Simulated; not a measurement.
Results of a calculation; reference values are marked as such.
All-electron atom: Po V in [Xe] 4f14 5d10 6s1 5f1 (not the ground configuration).

Code: a radial shooting solver on a logarithmic mesh with Libxc functionals. Model: scalar-relativistic Kohn-Sham, BLYP, spin-unpolarised, spherical densities, finite nucleus; Fermi nuclear charge, rms radius 5.5628 fm.

Energy parts (eV):
part                       energy
total                  -603606.97
kinetic                 686589.81
electron-nucleus      -1506668.27
Hartree                 227422.86
exchange-correlation    -10951.37

Orbitals (lengths in bohr, moments of r in powers of bohr; r(max) is where P^2 peaks):
| orbital | occ. | eigenvalue (eV) | r(max) |
|---|---|---|---|
| 1s | 2 | -93263.29 | 0.009481 |
| 2s | 2 | -16870.01 | 0.05526 |
| 2p | 6 | -14403.46 | 0.04622 |
| 3s | 2 | -4127.182 | 0.1559 |
| 3p | 6 | -3424.605 | 0.1565 |
| 3d | 10 | -2728.082 | 0.1275 |
| 4s | 2 | -992.8028 | 0.3496 |
| 4p | 6 | -762.5314 | 0.3696 |
| 4d | 10 | -502.2148 | 0.3748 |
| 4f | 14 | -216.4236 | 0.3345 |
| 5s | 2 | -214.6709 | 0.7525 |
| 5p | 6 | -148.9111 | 0.8385 |
| 5d | 10 | -75.3826 | 0.9939 |
| 5f | 1 | -21.8294 | 2.048 |
| 6s | 1 | -55.4326 | 1.715 |

The highest occupied level is 5f at -21.829 eV. The density falls to 0.001 e/bohr^3 at r = 3.73 bohr. Summed over all electrons, <r^2> = 40.76 bohr^2, which gives a Langevin (diamagnetic) susceptibility term of -32.3 x 10^-6 cm^3/mol.

Run time: the calculation behind this needed 0.22 s on one thread (processor not recorded).
